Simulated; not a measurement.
`O[SiH]([SiH3])S` and `NC[SiH]([SiH3])S` differ in one atom or group.

PBE0-D4/def2-TZVP geometries, multiplicity 1. Each molecule was computed in one conformer, which needn't be the lowest.

```csv
property,`O[SiH]([SiH3])S`
size of the dipole moment (ωB97M-V/def2-TZVPP) / D,1.62
size of the dipole moment (PBE/def2-TZVPP) / D,1.59
HOMO energy (PBE0/def2-TZVPP) / eV,-7.61
LUMO energy (ωB97M-V/def2-TZVPP) / eV,1.39
LUMO energy (B3LYP/def2-TZVPP) / eV,-0.54
HOMO–LUMO gap (ωB97M-V/def2-TZVPP) / eV,11.16
```

**Question.** Give the same properties after the change, and the shifts. (Best estimate.)

**Answer.** The calculation gave: 
| property | `NC[SiH]([SiH3])S` | shift |
| --- | --- | --- |
| size of the dipole moment (ωB97M-V/def2-TZVPP) / D | 2.09 | 0.47 |
| size of the dipole moment (PBE/def2-TZVPP) / D | 2.05 | 0.46 |
| HOMO energy (PBE0/def2-TZVPP) / eV | -6.93 | 0.68 |
| LUMO energy (ωB97M-V/def2-TZVPP) / eV | 1.61 | 0.22 |
| LUMO energy (B3LYP/def2-TZVPP) / eV | -0.31 | 0.23 |
| HOMO–LUMO gap (ωB97M-V/def2-TZVPP) / eV | 10.82 | -0.34 |

With PBE0 the HOMO rises by 0.68 eV and the LUMO rises by 0.18 eV, so the gap narrows by about 0.50 eV. PBE moves the HOMO by 0.89 eV and ωB97M-V by 0.56 eV. Dipoles are sizes alone; their direction can turn.

B3LYP here is the variant with VWN-RPA as its local correlation; programs differ in this.

Positive LUMOs are unbound, so they and the gaps depend on the basis.

Wall times of runs on species here (10 to 14 atoms): PBE0-D4/def2-TZVPP single point (2 runs), 3 to 3.8 s each on 2 threads, plus one NVIDIA H100 GPU for one of the runs; PBE0-D4/def2-TZVP vibrational analysis, 2.3 min on 2 threads. They ran on AMD EPYC 7R13 or AMD EPYC 9B14. The hosts and some GPUs were shared, so the times are rough. The program was a development build.
